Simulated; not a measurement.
Th77+, configuration [Ne] 3s2 3p1 (the NIST ground configuration). Method: scalar-relativistic Kohn-Sham, PBE, spin-polarised, spherical densities, finite nucleus; open shells are filled with parallel spins first (spin-orbit coupling, left out, can overturn this in heavy ions); Fermi nuclear charge, rms radius 5.7848 fm; computed with a radial shooting solver on a logarithmic mesh with Libxc functionals.

Radial electron density D(r) = 4 pi r^2 rho(r):

r (bohr),D(r) (e/bohr),spin D(r)
0.001054,21.05,0.0000260
0.001179,24.38,0.000184
0.001308,27.87,0.000413
0.001452,31.77,0.000756
0.001624,36.46,0.00131
0.001802,41.29,0.00206
0.001999,46.60,0.00315
0.002236,52.83,0.00484
0.002481,59.08,0.00708
0.002753,65.75,0.0102
0.003079,73.32,0.0150
0.003417,80.62,0.0213
0.003821,88.61,0.0308
0.00424,95.98,0.0430
0.004705,103.1,0.0597
0.005263,110.3,0.0844
0.005839,116.1,0.116
0.006479,121.0,0.157
0.007247,124.8,0.218
0.008042,126.8,0.292
0.008923,127.2,0.388
0.009981,125.8,0.523
0.01107,122.9,0.681
0.01239,118.4,0.894
0.01374,113.7,1.14
0.01525,109.0,1.42
0.01706,105.1,1.77
0.01893,103.3,2.12
0.021,104.0,2.49
0.02349,108.2,2.87
0.02607,115.1,3.16
0.02916,124.9,3.34
0.03235,134.9,3.35
0.0359,143.7,3.15
0.04015,149.6,2.69
0.04455,149.6,2.05
0.04943,143.3,1.29
0.05529,129.5,0.519
0.06135,111.7,0.0577
0.06808,91.49,0.0583
0.07614,70.62,0.758
0.08449,54.80,2.09
0.0945,43.20,4.07
0.1049,37.23,6.06
0.1164,34.22,7.71
0.1301,31.81,8.65
0.1444,28.53,8.49
0.1602,23.61,7.41
0.1792,17.12,5.59
0.1989,11.20,3.78
0.2207,6.411,2.24
0.2468,2.984,1.09
0.2739,1.242,0.472
0.3063,0.3974,0.159
0.3399,0.1129,0.0476
0.3771,0.02598,0.0116
0.4218,0.004117,0.00196
0.4681,0.0005706,0.000289

D(r) has 2 maxima, at r = 0.00864, 0.0425 bohr, and minima at 0.0194 bohr, inside which lie 1.95 electrons.

Time and hardware: the run behind this needed 0.11 s of wall time on one thread (processor not recorded).
